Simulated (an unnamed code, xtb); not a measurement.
## Two isomers of CH6OSi2

We compare X, `C1[SiH2]O[SiH2]1`, a singlet, with Y, `C[Si]O[SiH3]`, a singlet. Both are isolated molecules in the gas phase, relaxed with BLYP-D3(BJ)/def2-SVP; the shapes shown needn't be the lowest conformers.

X (Å):

```
atom    x (Å)    y (Å)    z (Å)
   C  -0.1834   0.8523   1.2074
   O   0.5353  -0.9997  -0.4469
  Si  -0.2158   0.5295  -0.6840
  Si   0.6453  -0.8776   1.2654
   H  -1.1730   0.9280   1.6992
   H   0.4497   1.6987   1.5387
   H  -1.5752   0.3987  -1.3021
   H   0.6261   1.4464  -1.5192
   H   2.0665  -0.9072   1.7413
   H  -0.1352  -1.9541   1.9574
```

Y (Å):

```yaml
atoms:
  - { symbol: C, position_ang: [0.3377, 1.7707, -0.0968] }
  - { symbol: O, position_ang: [-1.1421, -0.5344, 0.4262] }
  - { symbol: Si, position_ang: [-1.4085, 0.9620, -0.3271] }
  - { symbol: Si, position_ang: [-0.0157, -1.4984, 1.2327] }
  - { symbol: H, position_ang: [0.5952, 1.8365, 0.9852] }
  - { symbol: H, position_ang: [0.4009, 2.7902, -0.5300] }
  - { symbol: H, position_ang: [1.1237, 1.1410, -0.5734] }
  - { symbol: H, position_ang: [1.1709, -1.7604, 0.3513] }
  - { symbol: H, position_ang: [0.4484, -0.8172, 2.4872] }
  - { symbol: H, position_ang: [-0.6685, -2.7977, 1.5857] }
```

Runs give these differences E(Y) − E(X): GFN2-xTB +12.9 kJ/mol; HF/STO-3G +81.3 kJ/mol (at GFN2-xTB geometries); r2SCAN-D4/def2-SVP +93.7 kJ/mol (at GFN2-xTB geometries).

Problem. Estimate E(Y) − E(X) at the level CCSD(T)/def2-SVP + ΔMP2/def2-TZVPP.

Solution. Calculated at CCSD(T)/def2-SVP + ΔMP2/def2-TZVPP: E(Y) − E(X) = +90.4 kJ/mol, so structure X lies lower.

Level by level:

```
                             level              geometry  E(Y) − E(X) (kJ/mol)  departure from the last row (kJ/mol)  job, with rough time for the two
                          GFN2-xTB              GFN2-xTB                   +12.9                                 −77.5                      optimisation
                         HF/STO-3G              GFN2-xTB                   +81.3                                  −9.1              single point, 0.42 s
                r2SCAN-D4/def2-SVP              GFN2-xTB                   +93.7                                  +3.3                 single point, 3 s
              BLYP-D3(BJ)/def2-SVP  BLYP-D3(BJ)/def2-SVP                   +60.9                                 −29.5                optimisation, 41 s
                       HF/def2-SVP  BLYP-D3(BJ)/def2-SVP                   +70.3                                 −20.1           part of the CCSD(T) run
                      MP2/def2-SVP  BLYP-D3(BJ)/def2-SVP                   +92.1                                  +1.7           part of the CCSD(T) run
                  CCSD(T)/def2-SVP  BLYP-D3(BJ)/def2-SVP                   +74.4                                 −16.0                      single point
CCSD(T)/def2-SVP + ΔMP2/def2-TZVPP  BLYP-D3(BJ)/def2-SVP                   +90.4                                                      single point, 19 s
```

As drawn, Y has 1 C–H in place of 1 C–Si, 1 Si–H. Structure X has a 4-membered ring, Y no ring.

None of the levels shown reverses the order. The largest departure from CCSD(T)/def2-SVP + ΔMP2/def2-TZVPP is that of GFN2-xTB, 77.5 kJ/mol. The last row adds to CCSD(T) the change of the MP2 difference between the two basis sets, here +16.0 kJ/mol, a large step that makes the value less sure.

With harmonic frequencies from BLYP-D3(BJ)/def2-SVP (ideal gas, rigid rotor, one conformer each, 298.15 K, 1 atm): on the last row, ΔE + ΔZPE = +88.9, ΔH = +93.9, ΔG = +77.5 kJ/mol.

The correlated steps freeze 12 core orbitals. Programs: unnamed code, xtb 6.7.1; the last row on 2 threads of Intel(R) Xeon(R) Platinum 8259CL CPU @ 2.50GHz (Skylake/Cascade Lake) on a shared host.
